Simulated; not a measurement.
Reactions of `[F][Zn][CH2]S`.

Gas-phase electronic energies from the program, PBE0-D4/def2-TZVP geometries. CBS: MP2 limit from def2 TZ/QZ plus the TZ coupled-cluster correction, frozen cores. This one scheme is used for every species. For Ga, Ge outer-core shells are correlated without core-valence functions, which leaves a few kJ/mol of doubt a bond. Scalar relativity is left out up to krypton. Each species was taken in one conformer, which may not be the lowest.

```json
{"reaction": "`[F][Zn][CH2]S` + `OB(O)O` → `OB(O)[O][Zn][F]` + CH₃SH", "CCSD(T)/CBS(def2) (kJ/mol)": "-43"}
{"reaction": "`[F][Zn][CH2]S` + `O[SiH3]` → `[F][ZnH]` + `[SiH3]OCS`", "CCSD(T)/CBS(def2) (kJ/mol)": "68"}
{"reaction": "`[F][Zn][CH2]S` + `COC(C)S` → `C[CH](S)[Zn][F]` + `COCS`", "CCSD(T)/CBS(def2) (kJ/mol)": "23"}
{"reaction": "`[F][Zn][CH2]S` + `C[SiH](F)PN` → `N[PH][Zn][F]` + `C[SiH](F)CS`", "CCSD(T)/CBS(def2) (kJ/mol)": "?"}
{"reaction": "`[F][Zn][CH2]S` + H₂O → `O[CH2][Zn][F]` + H₂S", "CCSD(T)/CBS(def2) (kJ/mol)": "66"}
{"reaction": "`[F][Zn][CH2]S` + `[CH2]1[SiH2][GeH2]1` → `[F][Zn][GeH]1[CH2][SiH2]1` + CH₃SH", "CCSD(T)/CBS(def2) (kJ/mol)": "-94"}
{"reaction": "`[F][Zn][CH2]S` + `[GaH3]` → `[F][Zn][GaH2]` + CH₃SH", "CCSD(T)/CBS(def2) (kJ/mol)": "-80"}
{"reaction": "`[F][Zn][CH2]S` + `O=CO` → `O=COCS` + `[F][ZnH]`", "CCSD(T)/CBS(def2) (kJ/mol)": "?"}
{"reaction": "`[F][Zn][CH2]S` + `[SH][Al]1[CH2][SiH2]1` → `S[CH2][ZnH]` + `F[CH]1[SiH2][Al]1[SH]`", "CCSD(T)/CBS(def2) (kJ/mol)": "211"}
{"reaction": "`[F][Zn][CH2]S` + `B[CH](Cl)[GeH3]` → `B[CH](Cl)[Zn][F]` + `S[CH2][GeH3]`", "CCSD(T)/CBS(def2) (kJ/mol)": "?"}
```

Question: Fill in the missing values. (An estimate is asked.)

Answer: the program gave: `[F][Zn][CH2]S` + `C[SiH](F)PN` → `N[PH][Zn][F]` + `C[SiH](F)CS`: -41.7 kJ/mol; `[F][Zn][CH2]S` + `O=CO` → `O=COCS` + `[F][ZnH]`: +61.1 kJ/mol; `[F][Zn][CH2]S` + `B[CH](Cl)[GeH3]` → `B[CH](Cl)[Zn][F]` + `S[CH2][GeH3]`: -25.1 kJ/mol.

Largest T1 diagnostic: 0.018, for `[F][ZnH]`.

Wall-clock times of runs on species here (3 to 13 atoms): PBE0-D4/def2-TZVP relaxation (28 runs), 0.6 s to 2.1 min each on 2 to 4 threads, plus one NVIDIA H100 GPU for 2 of the runs; PBE0-D4/def2-TZVP vibrational analysis (20 runs), 0.8 s to 3 min each on 2 to 4 threads, plus one NVIDIA H100 GPU for one of the runs. They ran on various AMD EPYC, Arm Neoverse and Intel Xeon processors (where recorded). Some hosts and some GPUs were shared with other jobs. The program was a development build.
